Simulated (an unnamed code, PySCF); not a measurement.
This PySCF input computes a BLYP/def2-TZVPD energy:

```python
from pyscf import gto, scf, dft

mol = gto.M(
    atom='''
    B     0.06331863   -0.79318310    0.55853286
    C     1.43103672   -1.42433106    0.74779008
    C    -1.27058356   -1.30746571    1.18301536
    Br   -0.00894209    0.79917967   -0.57209692
    H     2.33392251   -1.03470760    0.29275690
    H     1.57107786   -2.31101894    1.35873751
    H    -1.13424597   -2.19147928    1.80861097
    H    -1.99419882   -1.55045415    0.39860157
    H    -1.74289447   -0.52693256    1.78718849
    ''',
    basis='def2-tzvpd',
    charge=0,
    spin=1,
    verbose=4,
)

mf = dft.UKS(mol, xc='blyp').density_fit(auxbasis='def2-universal-jkfit')
mf.grids.level = 3
mf.conv_tol = 1e-9
mf.max_cycle = 100
mf.max_memory = 1500
mf.kernel()
if not mf.converged:
    mf = mf.newton()
    mf.kernel(mf.make_rdm1())
for _ in range(2):
    mo, _, stable, _ = mf.stability(return_status=True)
    if stable:
        break
    mf.kernel(mf.make_rdm1(mo, mf.mo_occ))
mf.analyze()
```

Task: Write an input for the same energy in the unnamed code and say what it gives.

Result: 
Unnamed-code input:
```yaml
crystal:
  periodic: [false, false, false]
  atoms:
    - {symbol: B, position_ang: [0.06331863, -0.79318310, 0.55853286]}
    - {symbol: C, position_ang: [1.43103672, -1.42433106, 0.74779008]}
    - {symbol: C, position_ang: [-1.27058356, -1.30746571, 1.18301536]}
    - {symbol: Br, position_ang: [-0.00894209, 0.79917967, -0.57209692]}
    - {symbol: H, position_ang: [2.33392251, -1.03470760, 0.29275690]}
    - {symbol: H, position_ang: [1.57107786, -2.31101894, 1.35873751]}
    - {symbol: H, position_ang: [-1.13424597, -2.19147928, 1.80861097]}
    - {symbol: H, position_ang: [-1.99419882, -1.55045415, 0.39860157]}
    - {symbol: H, position_ang: [-1.74289447, -0.52693256, 1.78718849]}
basis:
  gaussian:
    orbitals: def2-TZVPD
hamiltonian:
  xc: {name: BLYP}
magnetization: {spin_polarized: true, initial_magnetization: 1}
output: {forces: true}
```
It gives -2678.22436 Eh, and PySCF -2678.22446 Eh, a difference of 0.10 mEh, from the treatment of integrals and grids.

It need not be the lowest isomer of its formula.
